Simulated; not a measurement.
Reactions of C4H7NO (`C=C(C=N)OC`).

Program: an electronic-structure code. Geometries: PBE0-D4/def2-TZVP. ΔE: electronic, gas phase. CCSD(T)/CBS is the MP2 limit (def2-TZVPP, def2-QZVPP) plus CCSD(T) − MP2 in def2-TZVPP, frozen cores. This one scheme is used for every species, atoms too. Functionals use def2-TZVPP. No spin–orbit coupling; open shells (•) take unrestricted orbitals. Spin–orbit coupling would lower the free atoms: a little for C, O. def2 core potentials past Kr. Bonds to Sn, Te are less sure, by a few kJ/mol each and by 10 to 20 or more in all where they break to atoms, as the def2 sets lack core-valence functions. Each species was taken in one conformer, which may not be the lowest.

| reaction | PBE-D4 (kJ/mol) | HF/CBS(def2) (kJ/mol) | B2PLYP (kJ/mol) | CCSD(T)/CBS(def2) (kJ/mol) |
| --- | --- | --- | --- | --- |
| `C=C(C=N)OC` + `COCS` → `COCSC` + `C=C(O)C=N` | -87 | -60 | -76 | -77 |
| `C=C(C=N)OC` + H₂ → `C=CC=N` + CH₃OH | -53 | -81 | -65 | -64 |
| `C=C(C=N)OC` → `O=C1CCCN1` | -214 | -201 | -201 | -202 |
| `C=C(C=N)OC` + `[SiH3][TeH]` → `N=C[Te][SiH3]` + `C=COC` | -7 | 29 | 4 | 6 |
| `C=C(C=N)OC` → `CN(C)C#CO` | 127 | 139 | 131 | 138 |
| `C=C(C=N)OC` → 4 C• + 7 H• + N• + O• | 5521 | 3761 | 5293 | 5327 |
| `C=C(C=N)OC` → `CC1(O)C=NC1` | 4 | 22 | 14 | -2 |
| `C=C(C=N)OC` → `COCCC#N` | -47 | -78 | -67 | -64 |
| `C=C(C=N)OC` → `C/C=N/C(C)=O` | -132 | -137 | -130 | -122 |
| `C=C(C=N)OC` + `[SH][SnH3]` → `N=C[S][SnH3]` + `C=COC` | -8 | 22 | 3 | 7 |

Largest T1 diagnostic: 0.015, for `C/C=N/C(C)=O`.

Wall-clock times of runs on species here (2 to 13 atoms): PBE-D4/def2-TZVPP single point (17 runs), 0.1 to 3.6 s each; PBE0-D4/def2-TZVP vibrational analysis (11 runs), 0.15 s to 3.8 min each. They ran on 2 to 4 threads of various AMD EPYC, Arm Neoverse and Intel Xeon processors (where recorded). Some hosts were shared, and the program was a development build.
